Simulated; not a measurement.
Program: an electronic-structure code.

Input:

```yaml
crystal:
  lattice:
    - [6.32, 0.0, 0.0]
    - [0.0, 6.32, 0.0]
    - [0.0, 0.0, 6.32]
  atoms:
    - { symbol: Ti, position: [0.01034708, 0.00754966, 0.00869068] }
    - { symbol: W, position: [0.50141204, 0.0003567, 0.00162021] }
    - { symbol: W, position: [0.00338527, 0.49854899, 0.00162645] }
    - { symbol: W, position: [0.0034043, 0.00035806, 0.49972432] }
    - { symbol: W, position: [0.49736371, 0.49440062, 0.00544304] }
    - { symbol: W, position: [0.4973018, 0.00430949, 0.49562288] }
    - { symbol: W, position: [0.74911988, 0.25157373, 0.25271897] }
    - { symbol: W, position: [0.00715306, 0.49436606, 0.49555806] }
    - { symbol: W, position: [0.25441682, 0.74627271, 0.25271059] }
    - { symbol: W, position: [0.25443483, 0.25157052, 0.74748305] }
    - { symbol: W, position: [0.50187217, 0.49904072, 0.50016631] }
    - { symbol: W, position: [0.75333478, 0.75041483, 0.25030677] }
    - { symbol: W, position: [0.7533301, 0.24912765, 0.75158065] }
    - { symbol: W, position: [0.25201915, 0.7503964, 0.75158942] }
    - { symbol: W, position: [0.75083081, 0.74794506, 0.74911931] }
basis:
  ecutwfc: 420.0
kpoints:
  mp_grid: { grid: [3, 3, 3] }
hamiltonian:
  xc: pbe
  pseudopotentials: { kind: paw, paw: { folder: soft_1 } }
scf:
  occupations: { method: gaussian, width: 0.1 }
  lower_state_search: "off"
  max_iter: 52
neb:
  images: 2
  f_tol: 0.05
  max_iterations: 8
  order_check: false
  final_atoms:
    - { symbol: W, position: [0.75057814, 0.75057814, 0.75057814] }
    - { symbol: W, position: [0.24556406, 0.75529427, 0.75529427] }
    - { symbol: W, position: [0.75529427, 0.24556406, 0.75529427] }
    - { symbol: W, position: [0.75529427, 0.75529427, 0.24556406] }
    - { symbol: W, position: [0.50178507, 0.50178507, 0.50178507] }
    - { symbol: W, position: [0.2493268, 0.2493268, 0.75123437] }
    - { symbol: W, position: [0.2493268, 0.75123437, 0.2493268] }
    - { symbol: W, position: [0.000729, 0.49923876, 0.49923876] }
    - { symbol: W, position: [0.75123437, 0.2493268, 0.2493268] }
    - { symbol: W, position: [0.49923876, 0.000729, 0.49923876] }
    - { symbol: W, position: [0.49923876, 0.49923876, 0.000729] }
    - { symbol: W, position: [-0.00184347, -0.00184347, 0.50372994] }
    - { symbol: W, position: [-0.00184347, 0.50372994, -0.00184347] }
    - { symbol: W, position: [0.50372994, -0.00184347, -0.00184347] }
    - { symbol: Ti, position: [0.24234668, 0.24234668, 0.24234668] }
```

Launched with:

```bash
$ dft run input.yaml --threads 4 --pin off --max-ram 10240MiB --backend cpu --events-out ev --progress --plain --runs-dir out
```

Problem. Does this input run?

Solution. The program refused the input.

```
Error: 2 input errors — fix all and re-run
  1. invalid value for `neb.final_atoms`: atom 0 is W but atom 0 of crystal.atoms is Ti — the final endpoint must list the same atoms in the same order
  2. invalid value for `neb.final_atoms`: atom 14 is Ti but atom 14 of crystal.atoms is W — the final endpoint must list the same atoms in the same order
```

The PBE path search behind this (15 atoms in its input) lasted 0.02 s of wall time on 4 threads of Arm Neoverse V1. The host was shared, and the program was a development build.
